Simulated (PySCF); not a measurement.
Someone meant to run DF-PBE/def2-SV(P) (PySCF) on Cl6W, charge +1, doublet, geometry from GFN2-xTB (such geometries of metal compounds can be far from the true shape) (the multiplicity is a formal guess) (core potentials on W).

The PySCF input:
```python
from pyscf import gto, scf, dft

mol = gto.M(
    atom='''
W    -0.095870   -0.052543    0.201437
Cl    1.910165    0.840705   -1.067075
Cl    0.869052    0.198377    2.145533
Cl   -0.295857    0.044036   -2.324800
Cl   -2.104466   -0.875460    0.450235
Cl   -0.801419    2.056836    0.102828
Cl    0.839843   -2.035778   -0.183563
''',
    basis='def2-sv(p)',
    ecp={'W': 'def2-sv(p)'},
    charge=1,
    spin=1,
    verbose=4,
    unit='Bohr',
)

mf = dft.UKS(mol)
mf.xc = 'pbe'
mf = mf.density_fit(auxbasis='def2-universal-jkfit')
mf.kernel()
```

What the program printed (banner, timings and long lists left out):

```
PySCF version 2.14.0

[INPUT] verbose = 4
[INPUT] num. atoms = 7
[INPUT] num. electrons = 115
[INPUT] charge = 1
[INPUT] spin (= nelec alpha-beta = 2S) = 1
[INPUT] symmetry False subgroup None
[INPUT] Mole.unit = Bohr
[INPUT] Symbol           X                Y                Z      unit          X                Y                Z       unit  Magmom
[INPUT]  1 W     -0.050732219211  -0.027804558193   0.106595869836 AA   -0.095870000000  -0.052543000000   0.201437000000 Bohr   0.0
[INPUT]  2 Cl     1.010815787097   0.444881927106  -0.564671772342 AA    1.910165000000   0.840705000000  -1.067075000000 Bohr   0.0
[INPUT]  3 Cl     0.459882513504   0.104976587571   1.135367168877 AA    0.869052000000   0.198377000000   2.145533000000 Bohr   0.0
[INPUT]  4 Cl    -0.156560782091   0.023302847660  -1.230231179947 AA   -0.295857000000   0.044036000000  -2.324800000000 Bohr   0.0
[INPUT]  5 Cl    -1.113635448356  -0.463273481072   0.238254101559 AA   -2.104466000000  -0.875460000000   0.450235000000 Bohr   0.0
[INPUT]  6 Cl    -0.424092671198   1.088430737800   0.054414234244 AA   -0.801419000000   2.056836000000   0.102828000000 Bohr   0.0
[INPUT]  7 Cl     0.444425776351  -1.077287324092  -0.097137356368 AA    0.839843000000  -2.035778000000  -0.183563000000 Bohr   0.0

nuclear repulsion = 1887.21873347266
number of shells = 59
number of NR pGTOs = 266
number of NR cGTOs = 133
basis = def2-sv(p)
ecp = {'W': 'def2-sv(p)'}

******** <class 'pyscf.df.df_jk.DFUKS'> ********
method = DFUKS
initial guess = minao
damping factor = 0
level_shift factor = 0
DIIS = <class 'pyscf.scf.diis.CDIIS'>
diis_start_cycle = 1
diis_space = 8
diis_damp = 0
SCF conv_tol = 1e-09
SCF conv_tol_grad = None
SCF max_cycles = 50
direct_scf = False
number electrons alpha = 58  beta = 57
XC library pyscf.dft.libxc version 7.1.2
    S. Lehtola, C. Steigemann, M. J. T. Oliveira, and M. A. L. Marques,  SoftwareX 7, 1–5 (2018)
XC functionals = pbe
    J. P. Perdew, K. Burke, and M. Ernzerhof,  Phys. Rev. Lett. 77, 3865 (1996)
    J. P. Perdew, K. Burke, and M. Ernzerhof,  Phys. Rev. Lett. 78, 1396 (1997)
    J. P. Perdew, K. Burke, and M. Ernzerhof,  Phys. Rev. Lett. 77, 3865 (1996)
    J. P. Perdew, K. Burke, and M. Ernzerhof,  Phys. Rev. Lett. 78, 1396 (1997)
radial grids:
    Treutler-Ahlrichs [JCP 102, 346 (1995); DOI:10.1063/1.469408] (M4) radial grids

becke partition: Becke, JCP 88, 2547 (1988); DOI:10.1063/1.454033
pruning grids: <function nwchem_prune>
grids dens level: 3
symmetrized grids: False
atomic radii adjust function: <function treutler_atomic_radii_adjust>
small_rho_cutoff = 0
Set gradient conv threshold to 3.16228e-05
tot grids = 137592
init E= -2811.9279671042

cycle= 1 E= -2808.81495243157  delta_E= 3.11  |g|= 1.31  |ddm|= 20.1
cycle= 2 E= -2807.34487840212  delta_E= 1.47  |g|= 2.47  |ddm|= 15.2
cycle= 3 E= -2809.28833238037  delta_E= -1.94  |g|= 0.44  |ddm|= 10.7
cycle= 4 E= -2809.33663068466  delta_E= -0.0483  |g|= 0.253  |ddm|= 1.92
cycle= 5 E= -2809.35896560836  delta_E= -0.0223  |g|= 0.0412  |ddm|= 0.705
cycle= 6 E= -2809.35975058271  delta_E= -0.000785  |g|= 0.0109  |ddm|= 0.161
cycle= 7 E= -2809.3598079793  delta_E= -5.74e-05  |g|= 0.00131  |ddm|= 0.0739
cycle= 8 E= -2809.35980879847  delta_E= -8.19e-07  |g|= 0.000325  |ddm|= 0.0063
cycle= 9 E= -2809.35980885561  delta_E= -5.71e-08  |g|= 5.33e-05  |ddm|= 0.00265
cycle= 10 E= -2809.35980885692  delta_E= -1.31e-09  |g|= 1.58e-05  |ddm|= 0.000683
cycle= 11 E= -2809.35980885704  delta_E= -1.2e-10  |g|= 8.89e-06  |ddm|= 0.000274
Extra cycle  E= -2809.35980885681  delta_E= 2.27e-10  |g|= 2.6e-05  |ddm|= 0.000123
converged SCF energy = -2809.35980885681  <S^2> = 0.75095832  2S+1 = 2.0009581
```

Why isn't this the intended calculation, and what should change?

unit='Bohr' was typed over coordinates in ångström. The run ends without an error, but with the wrong result: -2809.35981 Eh against -2826.19211 Eh for the correct input (16.83 Eh). Signs: nuclear repulsion 1887.22 Eh in place of 998.67 Eh. Mend: drop the unit.
```diff
     spin=1,
-    unit='Bohr',
 )
```
